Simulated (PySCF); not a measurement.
Geometry (Å), X unknown:
```tsv
atom	x	y	z
X1	0.07	0.17	0.00
C2	2.08	0.45	0.81
C3	2.80	-0.83	1.20
H4	1.96	1.12	1.69
H5	2.66	1.03	0.08
H6	3.79	-0.64	1.64
H7	2.23	-1.42	1.94
H8	2.95	-1.50	0.33
C9	-1.12	1.81	-0.81
C10	-2.52	1.43	-1.28
H11	-0.54	2.26	-1.63
H12	-1.17	2.59	-0.03
H13	-3.08	2.29	-1.68
H14	-2.49	0.66	-2.07
H15	-3.13	1.01	-0.46
Si16	-0.96	-2.22	0.06
H17	0.07	-3.31	0.03
H18	-1.91	-2.49	-1.07
H19	-1.74	-2.42	1.33
```

Total charge 0, multiplicity 1, PBE0-D3(BJ)/def2-SVP geometry.

GIAO shieldings of the other atoms, PBE0, x2c-TZVPall-2c with free s on X and pcSseg-1 elsewhere, two-component X2C with screened spin–orbit coupling, gas phase (PySCF).

```
               atoms  spin-free (ppm)  with spin–orbit (ppm)
                Si16            489.1                  485.2
               C2/C9            166.8                  159.2
              C3/C10            169.3                  169.7
       H4/H5/H11/H12            30.40                  30.38
H6/H7/H8/H13/H14/H15            29.76                  29.58
         H17/H18/H19            27.91                  27.56
```

The difference holds spin–orbit coupling and the nuclei's own spin-dependent field terms, which count from fluorine on.

What is X, and roughly what is its own shielding with spin–orbit coupling?

Results:

X is indium (In); σ = 2812 ppm at X1. The compound is SMILES C[CH2][In]([SiH3])[CH2]C, C$_{4}$H$_{13}$InSi.

Time and hardware: of two timed runs behind this (inputs of 19 atoms), the shorter took 98 s of wall time and the longer 5.3 min, on one thread of Arm Neoverse V1. The hosts were shared with other jobs.
